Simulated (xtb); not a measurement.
xtb input (GFN-FF):

```bash
xtb mol.xyz --gfnff --opt tight --chrg 0 --uhf 2
```
mol.xyz:
```
2

Bi    -0.00000000    -0.00000000    -0.77392244
Br     0.00000000     0.00000000     1.83530178
```

Output:

```
           -------------------------------------------------
          |                Calculation Setup                |
           -------------------------------------------------

          ==================== Thresholds ====================
          CN  :   150.00000
          rep :   500.00000
          disp:  2500.00000
          HB1 :   250.00000
          HB2 :   450.00000

          Pauling EN used:
          Z :35  EN :  2.96
          Z :83  EN :  2.02
          electric field strengths (au): 0.000

           -------------------------------------------------
          |           Force Field Initialization            |
           -------------------------------------------------

          distances ...
          ----------------------------------------
          generating topology and atomic info file ...
          pair mat ...
          computing topology distances matrix with Floyd-Warshall algo ...
          making topology EEQ charges ...
          #fragments for EEQ constrain: 1
          ----------------------------------------
          generating topology and atomic info file ...
          pair mat ...
          computing topology distances matrix with Floyd-Warshall algo ...
          making topology EEQ charges ...
          #fragments for EEQ constrain: 1
          rings ...
          # BATM   0
          # H in HB   0

  atom   neighbors  erfCN metchar sp-hybrid imet pi  qest     coordinates
    1  Bi      1    0.97   0.01         1    0    0   0.123   -0.000000   -0.000000   -1.462501
    2  Br      1    0.97   0.00         0    0    0  -0.123    0.000000    0.000000    3.468218

          #atoms :   2
          #bonds :   1
          #angl  :   0
          #tors  :   0
          #nmol  :   1
          #optfrag :   1
           -------------------------------------------------
          |                   G F N - F F                   |
          |          A general generic force-field          |
          |                  Version 1.0.3                  |
           -------------------------------------------------
          Number of HB bonds (bound hydrogen)     0
          Number of HB bonds (unbound hydrogen)   0
          Number of XB bonds                      0

 E+G (total)                   0 d,  0 h,  0 min,  0.000 sec
 distance/D3 list               ...        0 min,  0.000 sec (  1.348%)
 non bonded repulsion           ...        0 min,  0.000 sec ( 10.666%)
 dCN                            ...        0 min,  0.000 sec (  2.717%)
[...]

........................................................................
.............................. CYCLE    6 ..............................
........................................................................
     iter. time                 ...        0 min,  0.000 sec
 * total energy  :    -0.0633254 Eh     change       -0.6643589E-07 Eh
   gradient norm :     0.0000967 Eh/α   predicted    -0.8407826E-07 (  26.56%)
   displ. norm   :     0.0003955 α      lambda       -0.2734899E-07
   maximum displ.:     0.0003955 α      in ANC's #1, #1, #1, ...

   *** GEOMETRY OPTIMIZATION CONVERGED AFTER 6 ITERATIONS ***

------------------------------------------------------------------------
 total energy gain   :        -0.0009191 Eh       -0.5767 kcal/mol
 total RMSD          :         0.0631075 a0        0.0334 Å
 total power (kW/mol):        -0.4021848 (step)-3211.9111 (real)
------------------------------------------------------------------------

 ANCopt (total)                0 d,  0 h,  0 min,  0.001 sec
 optimizer setup                ...        0 min,  0.000 sec (  9.047%)
 model hessian                  ...        0 min,  0.000 sec (  1.703%)
 ANC generation                 ...        0 min,  0.000 sec ( 11.456%)
 coordinate transformation      ...        0 min,  0.000 sec (  2.912%)
 single point calculation       ...        0 min,  0.000 sec ( 17.718%)
 optimization log               ...        0 min,  0.000 sec ( 15.743%)
 hessian update                 ...        0 min,  0.000 sec (  1.636%)
 rational function              ...        0 min,  0.000 sec ( 13.463%)

================
 final structure:
================
2
 xtb: 6.7.1 (edcfbbe)
Bi           0.00000000000000        0.00000000000000       -0.74052740453803
Br           0.00000000000000        0.00000000000000        1.80190674453803
Note: The following floating-point exceptions are signalling: IEEE_DIVIDE_BY_ZERO IEEE_UNDERFLOW_FLAG IEEE_DENORMAL
normal termination of xtb

 Bond Distances (Angstroems)
 ---------------------------
Bi1-Br2=2.5424       Br2-Bi1=2.5424
 Bi Br Rav=2.5424 sigma=0.0000  Rmin=2.5424  Rmax=2.5424     1

 selected bond angles (degree)
 --------------------

 selected dihedral angles (degree)
 ---------------------------------

           -------------------------------------------------
          |                Final Singlepoint                |
           -------------------------------------------------
         :::::::::::::::::::::::::::::::::::::::::::::::::::::
         ::                     SUMMARY                     ::
         :::::::::::::::::::::::::::::::::::::::::::::::::::::
         :: total energy              -0.063325446027 Eh    ::
         :: gradient norm              0.000096715495 Eh/a0 ::
         ::.................................................::
         :: bond energy               -0.065847051574 Eh    ::
         :: angle energy               0.000000000000 Eh    ::
         :: torsion energy             0.000000000000 Eh    ::
         :: repulsion energy           0.008077750987 Eh    ::
         :: electrostat energy        -0.004882946676 Eh    ::
         :: dispersion energy         -0.000673198764 Eh    ::
         :: HB energy                  0.000000000000 Eh    ::
         :: XB energy                  0.000000000000 Eh    ::
         :: bonded atm energy          0.000000000000 Eh    ::
         :: external energy            0.000000000000 Eh    ::
         :: add. restraining           0.000000000000 Eh    ::
         :: total charge               0.000000000000 e     ::
         :::::::::::::::::::::::::::::::::::::::::::::::::::::

           -------------------------------------------------
          |                Property Printout                |
           -------------------------------------------------

molecular dipole:
                 x           y           z       tot (Debye)
 q only:        0.000       0.000      -0.655       1.664
           -------------------------------------------------
          |                Geometry Summary                 |
           -------------------------------------------------

      molecular mass/u    :      288.8839269
   center of mass at/Å    :        0.0000000       0.0000000      -0.0373057
  moments of inertia/u·Å² :        0.0000000E+00   0.3736351E+03   0.3736351E+03
rotational constants/cm⁻¹ :             Infinity   0.4511791E-01   0.4511791E-01

 * 1 selected distances

     #   Z          #   Z                                           value/Å
     0   0          0   0                                         0.0000000 (max)

 * 0 distinct bonds (by element types)

   Z      Z             #   av. dist./Å        max./Å        min./Å

optimized geometry written to: xtbopt.xyz

           -------------------------------------------------
          | TOTAL ENERGY               -0.063325446027 Eh   |
          | GRADIENT NORM               0.000096715495 Eh/α |
           -------------------------------------------------
########################################################################
[WARNING] Runtime exception occurred
-1- gfnff_setup: Could not read topology file.
########################################################################

------------------------------------------------------------------------
------------------------------------------------------------------------
 total:
 SCF:
 ANC optimizer:
```
